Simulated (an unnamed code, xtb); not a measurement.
# Ligand exchange: C3H10Si + C2H7N → C2H9NSi + C3H8

Species: C3H10Si `CC[SiH2]C`, singlet; C2H7N (ethanamine) `CCN`, singlet; C2H9NSi `CC[SiH2]N`, singlet; C3H8 (propane) `CCC`, singlet. The partners trade CH3 for NH2: Si–CH3 and C–NH2 bonds give way to Si–NH2 and C–CH3.

Shapes, held fixed at every level: PBE0-D4/def2-TZVP. Flexible molecules stand in one conformer, not always the lowest. Programs: unnamed code, xtb 6.7.1. The zero-point and thermal change to 298 K, harmonic and unscaled (PBE0-D4/def2-TZVP), is +0.2 kJ/mol.

| level | kind | ΔH(298 K) (kJ/mol) | less CCSD(T)/CBS estimate |
| --- | --- | --- | --- |
| GFN0-xTB | semi-empirical | -8.4 | +71.5 |
| SPW92/def2-TZVPP | LDA | -72.1 | +7.8 |
| PBE-D4/def2-TZVPP | GGA | -69.8 | +10.1 |
| BHLYP-D4/def2-TZVPP | global hybrid | -81.7 | -1.8 |
| PBE0-D4/def2-TZVPP | global hybrid | -73.6 | +6.3 |
| r2SCAN0-D4/def2-TZVPP | global hybrid | -78.8 | +1.1 |
| CCSD/def2-SVP | coupled cluster or CI | -72.4 | +7.5 |
| CCSD(T)/def2-TZVPP | coupled cluster or CI | -78.5 | +1.4 |
| CCSD(T)/CBS estimate | coupled cluster or CI | -79.9 | 0.0 |

The highest level, CCSD(T)/CBS estimate, gives ΔH(298 K) = -79.9 kJ/mol; the levels span -81.7 to -8.4. GFN0-xTB strays far from the other rows. The column of differences is taken from that level and isn't an error. No measured value is set beside it here. The CBS estimate extrapolates MP2 from def2-TZVPP and def2-QZVPP and adds CCSD(T) − MP2 in the triple-zeta set, cores frozen.

Cost: wall time on various Arm Neoverse and Intel Xeon processors (where recorded). For example: PBE0-D4/def2-TZVP vibrational analysis in the unnamed code (4 runs, 10 to 14 atoms), 47 s to 2.2 min each on 2 to 4 threads. Each time covers all that its run computed. Some hosts were shared, so the times are rough. The unnamed code was a development build.
